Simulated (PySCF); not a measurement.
## Finite-field polarisability of Al⁺ (aluminium, charge +1)

[Ne] 3s2, closed-shell 1S. Calculation: PySCF 2.14, in x2c-TZVPPall with one added diffuse shell each of s, p, d type (6s6p4d1f, 51 functions); scalar relativity by spin-free X2C-1e. Frozen: [Ne]. Energy changes in a uniform field (μhartree):

```tsv
axis	F (au)	HF	MP2	CCSD	CCSD(T)
x	0.0028	-102.468	-98.879	-97.282	-97.282
x	0.0056	-409.965	-395.604	-389.210	-389.210
```

(1) Derive α along x at CCSD(T) from the two fields.

(2) And the mean polarisability at each level?

Results:

(1) With ΔE = −αF²/2 − γF⁴/24, α = −(16 ΔE(F) − ΔE(2F))/(6F²) = 24.81 bohr³.

(2) HF 26.14, MP2 25.22, CCSD 24.81, CCSD(T) 24.81 bohr³.
